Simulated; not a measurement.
Ni22+, 6 electrons, occupied as [He] 2s2 2p2.

Method: non-relativistic Kohn-Sham, SCAN, spin-unpolarised, spherical densities, point nucleus; meta-GGA in the generalised Kohn-Sham scheme; computed with a radial shooting solver on a logarithmic mesh with Libxc functionals.

Energy parts (Ry):
part                       energy
total                 -2174.21581
kinetic                2173.79575
electron-nucleus      -4519.34209
Hartree                 229.08175
exchange-correlation    -57.75121

Orbitals (lengths in bohr, moments of r in powers of bohr):
| orbital | occ. | eigenvalue (Ry) | <1/r> |
|---|---|---|---|
| 1s | 2 | -692.6928 | 27.59 |
| 2s | 2 | -148.3219 | 6.411 |
| 2p | 2 | -141.9659 | 6.346 |

The highest occupied level is 2p at -1931.5 eV. Summed over all electrons, <r^2> = 0.2287 bohr^2, which gives a Langevin (diamagnetic) susceptibility term of -0.181 x 10^-6 cm^3/mol.

Empty levels of this run are not shown, since the potential may be unsettled where no density lies.

Time and hardware: the calculation behind this took 0.04 s of wall time on one thread (processor not recorded).
